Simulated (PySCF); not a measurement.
PySCF input (PW6B95/def2-TZVPD):

```python
from pyscf import gto, scf, dft

mol = gto.M(
    atom='''
    Al   -0.01661298   -0.05401207   -0.05441973
    H     0.61015758    0.25512337    1.46491578
    H    -0.05068770    1.56382298    0.36775930
    H    -0.34350110   -1.11678946   -1.12521856
    ''',
    basis='def2-tzvpd',
    charge=1,
    spin=1,
    verbose=4,
)

mf = dft.UKS(mol, xc='pw6b95').density_fit(auxbasis='def2-universal-jkfit')
mf.grids.level = 3
mf.conv_tol = 1e-9
mf.max_cycle = 100
mf.max_memory = 1500
mf.kernel()
if not mf.converged:
    mf = mf.newton()
    mf.kernel(mf.make_rdm1())
for _ in range(2):
    mo, _, stable, _ = mf.stability(return_status=True)
    if stable:
        break
    mf.kernel(mf.make_rdm1(mo, mf.mo_occ))
mf.analyze()
```

Output (the SCF converged, but the stability check did not report this UKS solution as stable):

```
PySCF version 2.14.0

[INPUT] verbose = 4
[INPUT] num. atoms = 4
[INPUT] num. electrons = 15
[INPUT] charge = 1
[INPUT] spin (= nelec alpha-beta = 2S) = 1
[INPUT] symmetry False subgroup None
[INPUT] Mole.unit = angstrom
[INPUT] Symbol           X                Y                Z      unit          X                Y                Z       unit  Magmom
[INPUT]  1 Al    -0.016612980000  -0.054012070000  -0.054419730000 AA   -0.031393982313  -0.102068019721  -0.102838385473 Bohr   0.0
[INPUT]  2 H      0.610157580000   0.255123370000   1.464915780000 AA    1.153030719027   0.482113297276   2.768289619754 Bohr   0.0
[INPUT]  3 H     -0.050687700000   1.563822980000   0.367759300000 AA   -0.095785870884   2.955197139501   0.694964356762 Bohr   0.0
[INPUT]  4 H     -0.343501100000  -1.116789460000  -1.125218560000 AA   -0.649123002487  -2.110426218201  -2.126354908677 Bohr   0.0

nuclear repulsion = 13.3158335396058
number of shells = 30
number of NR pGTOs = 102
number of NR cGTOs = 70
basis = def2-tzvpd
ecp = {}

******** <class 'pyscf.df.df_jk.DFUKS'> ********
method = DFUKS
initial guess = minao
damping factor = 0
level_shift factor = 0
DIIS = <class 'pyscf.scf.diis.CDIIS'>
diis_start_cycle = 1
diis_space = 8
diis_damp = 0
SCF conv_tol = 1e-09
SCF conv_tol_grad = None
SCF max_cycles = 100
direct_scf = False
number electrons alpha = 8  beta = 7
XC library pyscf.dft.libxc version 7.1.2
    S. Lehtola, C. Steigemann, M. J. T. Oliveira, and M. A. L. Marques,  SoftwareX 7, 1–5 (2018)
XC functionals = pw6b95
    Y. Zhao and D. G. Truhlar,  J. Phys. Chem. A 109, 5656 (2005)
radial grids:
    Treutler-Ahlrichs [JCP 102, 346 (1995); DOI:10.1063/1.469408] (M4) radial grids

becke partition: Becke, JCP 88, 2547 (1988); DOI:10.1063/1.454033
pruning grids: <function nwchem_prune>
grids dens level: 3
symmetrized grids: False
atomic radii adjust function: <function treutler_atomic_radii_adjust>
small_rho_cutoff = 0
Set gradient conv threshold to 3.16228e-05
tot grids = 48608
******** <class 'pyscf.df.df.DF'> ********
auxbasis = def2-universal-jkfit
init E= -244.149211075123
  alpha nocc = 8  HOMO = -0.248583981915546  LUMO = -0.084481989440949
  beta  nocc = 7  HOMO = -0.363355052582888  LUMO = -0.248583981915544

WARN: HOMO -0.248583981915546 >= LUMO -0.248583981915544

cycle= 1 E= -244.0287161091  delta_E= 0.12  |g|= 0.143  |ddm|= 0.915
[...]
  beta  nocc = 7  HOMO = -0.598067979249819  LUMO = -0.415972114731263
  HOMO = -0.573041805417  LUMO = -0.415972114731  gap/eV = 4.27408
Extra cycle  E= -244.050519379464  delta_E= -5.27e-10  |g|= 0.000279  |ddm|= 0.000484
converged SCF energy = -244.050519379464  <S^2> = 0.75893223  2S+1 = 2.0089124
**** SCF Summaries ****
Total Energy =                        -244.050519379464248
Nuclear Repulsion Energy =              13.315833539605793
One-electron Energy =                 -360.503045393608829
Two-electron Energy =                  103.136692474538805
Two-electron Coulomb Energy =          122.814642601346648
DFT Exchange-Correlation Energy =      -19.677950126807847
HOMO-LUMO gap [eV] =                     4.274083985298378
**** MO energy ****
                             alpha | beta                alpha | beta
MO #1   energy= -56.6337670360193  | -56.6330650053112  occ= 1 | 1
MO #2   energy= -4.52044634633307  | -4.51970437676258  occ= 1 | 1
MO #3   energy= -3.05397983097892  | -3.0536076020825   occ= 1 | 1
MO #4   energy= -3.05288837762597  | -3.04886719783062  occ= 1 | 1
MO #5   energy= -3.04328000248794  | -3.04330287153997  occ= 1 | 1
MO #6   energy= -0.746256306242621 | -0.693991414483122 occ= 1 | 1
MO #7   energy= -0.613885209195068 | -0.598067979249819 occ= 1 | 1
MO #8   energy= -0.573041805417249 | -0.415972114731263 occ= 1 | 0
MO #9   energy= -0.301233674273684 | -0.296941468789953 occ= 0 | 0
MO #10  energy= -0.259595936842784 | -0.245251460500217 occ= 0 | 0
MO #11  energy= -0.223471242264724 | -0.201920694554522 occ= 0 | 0
MO #12  energy= -0.146386744360491 | -0.141831141353038 occ= 0 | 0
MO #13  energy= -0.121281219346347 | -0.117284268981196 occ= 0 | 0
MO #14  energy= -0.113875773983729 | -0.105405728776574 occ= 0 | 0
MO #15  energy= -0.106541966179783 | -0.098684365399618 occ= 0 | 0
MO #16  energy= -0.0844639478769   | -0.0805115777127003 occ= 0 | 0
MO #17  energy= -0.0696339393710375 | -0.056793535797226 occ= 0 | 0
MO #18  energy= -0.0326392228893566 | -0.0278235118066724 occ= 0 | 0
MO #19  energy= -0.0323362332844184 | -0.0251889858260226 occ= 0 | 0
MO #20  energy= -0.00158080931080717 | 0.00168166138624576 occ= 0 | 0
MO #21  energy= 0.00724029944694381 | 0.00416302035287958 occ= 0 | 0
MO #22  energy= 0.0173118535447558 | 0.023415874944331  occ= 0 | 0
MO #23  energy= 0.0241988275564228 | 0.0276314332753158 occ= 0 | 0
MO #24  energy= 0.0295808424675261 | 0.0363966670090492 occ= 0 | 0
MO #25  energy= 0.0303918983621492 | 0.0385705750963942 occ= 0 | 0
MO #26  energy= 0.0361342508999182 | 0.0466280499100424 occ= 0 | 0
MO #27  energy= 0.0655440299411847 | 0.0690615462819153 occ= 0 | 0
MO #28  energy= 0.0812007186001877 | 0.0875508161366627 occ= 0 | 0
MO #29  energy= 0.0835936491503766 | 0.0903960108562248 occ= 0 | 0
MO #30  energy= 0.135730595208024  | 0.144189013446359  occ= 0 | 0
MO #31  energy= 0.186409386000953  | 0.190870562607183  occ= 0 | 0
MO #32  energy= 0.191403701003066  | 0.193558796037418  occ= 0 | 0
MO #33  energy= 0.196909113472303  | 0.200437265596657  occ= 0 | 0
MO #34  energy= 0.223357411839267  | 0.230812590394626  occ= 0 | 0
MO #35  energy= 0.230853700423084  | 0.248138888129443  occ= 0 | 0
MO #36  energy= 0.28167381296139   | 0.286694552299441  occ= 0 | 0
MO #37  energy= 0.29681209894585   | 0.319002449191975  occ= 0 | 0
MO #38  energy= 0.336240565289412  | 0.346561107454136  occ= 0 | 0
MO #39  energy= 0.373263956529897  | 0.388078598926162  occ= 0 | 0
MO #40  energy= 0.504110559712979  | 0.514158627647019  occ= 0 | 0
MO #41  energy= 0.529890471075543  | 0.540455498615037  occ= 0 | 0
MO #42  energy= 0.535221626349694  | 0.545953579895156  occ= 0 | 0
MO #43  energy= 0.553345620945676  | 0.560463840032501  occ= 0 | 0
MO #44  energy= 0.571923055561667  | 0.576265948844032  occ= 0 | 0
MO #45  energy= 0.586126605804646  | 0.595469254270462  occ= 0 | 0
MO #46  energy= 0.610117062619178  | 0.612795604530803  occ= 0 | 0
MO #47  energy= 0.611351635687905  | 0.617059510885277  occ= 0 | 0
MO #48  energy= 0.614034611975515  | 0.62447820943243   occ= 0 | 0
MO #49  energy= 0.644379915794568  | 0.65563924566775   occ= 0 | 0
MO #50  energy= 0.754842282996005  | 0.770541525430261  occ= 0 | 0
MO #51  energy= 0.774965578907187  | 0.781138838463701  occ= 0 | 0
MO #52  energy= 1.41708188345479   | 1.4668589417191    occ= 0 | 0
MO #53  energy= 1.43852202194924   | 1.47113680463692   occ= 0 | 0
MO #54  energy= 1.44018700236665   | 1.49066393083134   occ= 0 | 0
MO #55  energy= 1.52992445739952   | 1.53022341282014   occ= 0 | 0
MO #56  energy= 1.63028784843317   | 1.64911530500062   occ= 0 | 0
MO #57  energy= 1.63868151905046   | 1.66444280595682   occ= 0 | 0
MO #58  energy= 1.67371484689444   | 1.69386456249298   occ= 0 | 0
MO #59  energy= 1.71555374264028   | 1.75223912371597   occ= 0 | 0
MO #60  energy= 1.78000064281572   | 1.79625275846653   occ= 0 | 0
MO #61  energy= 1.96212550758022   | 1.97331160237685   occ= 0 | 0
MO #62  energy= 2.16467539584095   | 2.19229050237494   occ= 0 | 0
MO #63  energy= 2.32231548157727   | 2.35953251700308   occ= 0 | 0
MO #64  energy= 2.47673360052458   | 2.50360263804399   occ= 0 | 0
MO #65  energy= 2.51556042277166   | 2.57321908352357   occ= 0 | 0
MO #66  energy= 2.68690832804555   | 2.69741824050609   occ= 0 | 0
MO #67  energy= 6.9820128756865    | 6.98583465488821   occ= 0 | 0
MO #68  energy= 8.87134614409155   | 8.87239504225259   occ= 0 | 0
MO #69  energy= 9.07642259457639   | 9.08330055665773   occ= 0 | 0
MO #70  energy= 9.18648262472119   | 9.18719562325907   occ= 0 | 0

To work with the spin densities directly, `use mulliken_meta_spin()` only printing them here.

 ** Mulliken spin pop alpha/beta on meta-lowdin orthogonal AOs **
 ** Mulliken Spin Density (per AO)  **
spin_pop of  0 Al 1s       -0.00000
spin_pop of  0 Al 2s       -0.00001
spin_pop of  0 Al 3s       -0.02805
spin_pop of  0 Al 4s        0.00068
spin_pop of  0 Al 5s        0.00004
spin_pop of  0 Al 6s       -0.00000
spin_pop of  0 Al 2px       0.00000
spin_pop of  0 Al 2py       0.00001
spin_pop of  0 Al 2pz       0.00001
spin_pop of  0 Al 3px       0.03268
spin_pop of  0 Al 3py       0.11938
spin_pop of  0 Al 3pz       0.07955
spin_pop of  0 Al 4px       0.00101
spin_pop of  0 Al 4py       0.00400
spin_pop of  0 Al 4pz       0.00282
spin_pop of  0 Al 5px       0.00016
spin_pop of  0 Al 5py       0.00063
spin_pop of  0 Al 5pz       0.00045
spin_pop of  0 Al 6px       0.00000
spin_pop of  0 Al 6py       0.00000
spin_pop of  0 Al 6pz       0.00000
spin_pop of  0 Al 3dxy      0.00003
spin_pop of  0 Al 3dyz     -0.00077
spin_pop of  0 Al 3dz^2     0.00462
spin_pop of  0 Al 3dxz      0.00156
spin_pop of  0 Al 3dx2-y2    0.00317
spin_pop of  0 Al 4dxy      0.00000
spin_pop of  0 Al 4dyz     -0.00001
spin_pop of  0 Al 4dz^2     0.00024
spin_pop of  0 Al 4dxz      0.00007
spin_pop of  0 Al 4dx2-y2    0.00016
```
